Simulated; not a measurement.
`CN1BC1F` → `C=C(N)BF`  (isomerisation)

Isolated molecules relaxed with PBE0-D4/def2-TZVP; ΔE leaves out vibrations. CCSD(T)/CBS adds triple-zeta CCSD(T) − MP2 to the extrapolated MP2 energy (def2 sets, frozen cores). Functionals use def2-TZVPP. HSE06 is defined as in plane-wave codes. Each species was taken in one conformer, which may not be the lowest.

(1) Is it downhill or uphill in electronic energy at CCSD(T)/CBS, and by how much? (Estimate.)

(2) What do these levels give: PBE-D4, revPBE-D4, BLYP-D4, B97M-V, B2PLYP, PBE-QIDH, r2SCAN, HSE06, BHLYP, MP2/def2-SVP, CCSD(T)/def2-TZVPP, MP2/CBS(def2)? (An estimate is asked.)

(3) What do rigid-rotor, harmonic-oscillator terms from PBE0-D4/def2-TZVP frequencies (298.15 K, 1 bar) make of the CCSD(T)/CBS value? (An estimate is asked.)

Largest T1 diagnostic among the species: 0.013.

Answers

(1) The calculation gave: Downhill: ΔE = -192.0 kJ/mol.

(2) Computed: PBE-D4 -172.4, revPBE-D4 -174.5, BLYP-D4 -191.6, B97M-V -187.4, B2PLYP -191.8, PBE-QIDH -180.2, r2SCAN -184.6, HSE06 -173.8, BHLYP -194.8, MP2/def2-SVP -173.6, CCSD(T)/def2-TZVPP -191.6, MP2/CBS(def2) -190.2 kJ/mol.

(3) The calculation gave: ΔZPE = -0.3 kJ/mol, ΔH = -191.5 kJ/mol, ΔS = 4 J/(mol·K), ΔG = -192.7 kJ/mol.

From BLYP to BHLYP (50 % exact exchange), in def2-TZVPP and without D4, ΔE moves by −5.0 kJ/mol. Leaving LDA and LC-ωPBE aside and taking each functional with its dispersion term where it has one, the values, not all of them listed here, spread over 23.6 kJ/mol, from BHLYP-D4 to ωB97X-V. LDA lies +8.8 kJ/mol from PBE without D4.

Wall times of runs on species here (10 atoms): revPBE-D4/def2-TZVPP single point (2 runs), 2.2 to 7.5 s each; LC-wPBE/def2-TZVPP single point (2 runs), 2.8 to 11 s each; wB97X-V/def2-TZVPP single point (2 runs), 8.5 to 25 s each; PBE0-D4/def2-TZVP vibrational analysis (2 runs), 2.5 to 9.2 min each. They ran on 2 threads of AMD EPYC or Arm Neoverse V2. The hosts were shared with other jobs. The program was a development build.
